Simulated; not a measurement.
C2H7NOSi, SMILES OC/C=N/[SiH3].

Coordinates come from a PBE-D3(BJ)/def2-SVP optimisation. The structure was generated by enumeration; whether it is a known compound was not checked. Other conformers were not sampled.

Two levels are set side by side: PBE/def2-TZVPD and CAM-B3LYP/def2-TZVPD. Energy differences of separate SCF runs at the same geometry; the states with an electron removed or added have multiplicity 2 and 2. Differences are taken from unrounded values.

```json
[
 {"quantity": "vertical ionisation energy (eV)", "CAM-B3LYP": "9.42"},
 {"quantity": "vertical singlet–triplet gap (eV)", "CAM-B3LYP": "3.60"}
]
```

Q: What does PBE give, and how far is it from CAM-B3LYP? (Estimate from the structure and the level; the computed values follow.)

A: 
```json
[
 {"quantity": "vertical ionisation energy (eV)", "PBE": "8.95", "PBE minus CAM-B3LYP": "-0.47"},
 {"quantity": "vertical singlet–triplet gap (eV)", "PBE": "3.46", "PBE minus CAM-B3LYP": "-0.15"}
]
```
